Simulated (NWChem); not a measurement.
```
            SMILES    formula       geometry optimised at
-  ---------------  ---------  --------------------------
A     FC(F)C[SiH3]   C2H6F2Si               PBE0/def2-SVP
B   C1[SiH](Cl)CO1  C2H5ClOSi  B3LYP/6-31G* (spherical d)
C       FC[SiH2]CF   C2H6F2Si               PBE0/def2-SVP
D  [Si@@H](C)(F)CF   C2H6F2Si               PBE0/def2-SVP
```

Rank by dipole moment, lowest first, as NWChem gives it at PBE/def2-TZVP. Flexible species stand in one conformer each, which need not be the lowest.

B (0.21 D), C (1.29 D), A (2.08 D), D (2.89 D)
